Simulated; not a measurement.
Results of a calculation; reference values are marked as such.
Ionisation ladder of nitrogen, from N I to N VII. Each ion is in the ground configuration listed by NIST, and IE = E(next ion) - E(this ion), with E = 0 for the bare nucleus. Level of theory: scalar-relativistic Kohn-Sham, LDA (Slater exchange, Perdew-Wang correlation), spin-polarised, spherical densities, finite nucleus; open shells are filled with parallel spins first; Fermi nuclear charge, rms radius 2.5582 fm (a radial shooting solver on a logarithmic mesh with Libxc functionals).

species  configuration  E (hartree)  IE, Delta-SCF (eV)  <r> HOMO (bohr)  IE, NIST (eV)       kind  error (eV)
N I       [He] 2s2 2p3    -54.16576              14.988             1.43         14.534       exp.      +0.454
N II      [He] 2s2 2p2    -53.61496              30.159             1.25         29.601  semi-emp.      +0.557
N III     [He] 2s2 2p1    -52.50665              47.752             1.12         47.445  semi-emp.      +0.307
N IV          [He] 2s2    -50.75180              76.206             1.11         77.474       exp.      -1.267
N V           [He] 2s1    -47.95127              97.697             1.05         97.890       exp.      -0.193
N VI              [He]    -44.36097              547.22            0.228         552.07     theory        -4.8
N VII              1s1    -24.25096              659.90            0.216         667.05     theory        -7.1

Reference values: NIST Atomic Spectra Database (exp. = measured, semi-emp. = semi-empirical, theory = theoretical value adopted there). The ionisation energy per charge of the ion left behind rises most, in proportion, at N VI ([He]), from 19.539 to 91.204 eV. Against the entries that are not theoretical the mean signed error is +0.8 % and the largest +3.1 %. Open shells are spherical and high-spin; term and fine-structure splittings are not resolved.

Run times: 7 timed runs behind this needed 0.03 to 5.2 s of wall time each (median 0.07 s), on one thread (processor not recorded).
